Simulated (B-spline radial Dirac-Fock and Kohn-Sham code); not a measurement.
## Compton profile of Lr⁹⁵⁺

System: Lr⁹⁵⁺, [He] 2s2 2p4.

Input of the calculation (task.json; shells as n, l, electrons):

```json
{"items": [{
  "Z": 103,
  "q": 95,
  "cfg": [[1, 0, 2], [2, 0, 2], [2, 1, 4]],
  "A": 266,
  "rrms": 5.9465,
  "do": ["scatter"],
  "s": [0.0, 0.08, 0.09, 0.11, 0.13, 0.15, 0.18, 0.21, 0.25, 0.3, 0.36, 0.42, 0.5, 0.6, 0.71, 0.84, 1.0, 1.18, 1.4, 1.66, 1.97, 2.34, 2.78],
  "pz": [0, 0.1, 0.14, 0.2, 0.27, 0.38, 0.53, 0.74, 1.0, 1.4, 2.0, 2.8, 4.0, 5.5, 7.7, 11.0, 15.0, 21.0, 29.0, 41.0, 57.0],
  "hv_scatter": [1000, 8047.8, 17479.3, 20000, 100000, 200000, 500000, 1000000]
}]}
```

Run with: `python xray_run.py task.json out`

Level of theory: the impulse approximation on relativistic Hartree-Fock (Dirac-Fock) wave functions, averaged over the configuration; a radial finite-basis atomic code. pz is in atomic units of momentum; subshell profiles are per electron, for a selection of subshells; open shells are spread over both j values by their weights.

| pz | J total | J 1s1/2 | J 2s1/2 | J 2p3/2 |
| --- | --- | --- | --- | --- |
| 11 | 0.09348 | 0.00597 | 0.0171 | 0.0127 |
| 15 | 0.08555 | 0.00585 | 0.0140 | 0.0122 |
| 21 | 0.07159 | 0.00562 | 0.00933 | 0.0110 |
| 29 | 0.05297 | 0.00522 | 0.00463 | 0.00847 |
| 41 | 0.03185 | 0.00452 | 0.00137 | 0.00478 |
| 57 | 0.01700 | 0.00354 | 0.000547 | 0.00187 |

Q: What is the peak value J(0), and which subshell contributes most to it?

A: J(0) = 0.1038. The 2s1/2 subshell gives the largest part, 42 %.

Mean momentum ⟨p⟩ by subshell (a.u.): 1s1/2 142, 2s1/2 51.3, 2p1/2 65.5, 2p3/2 48.6.
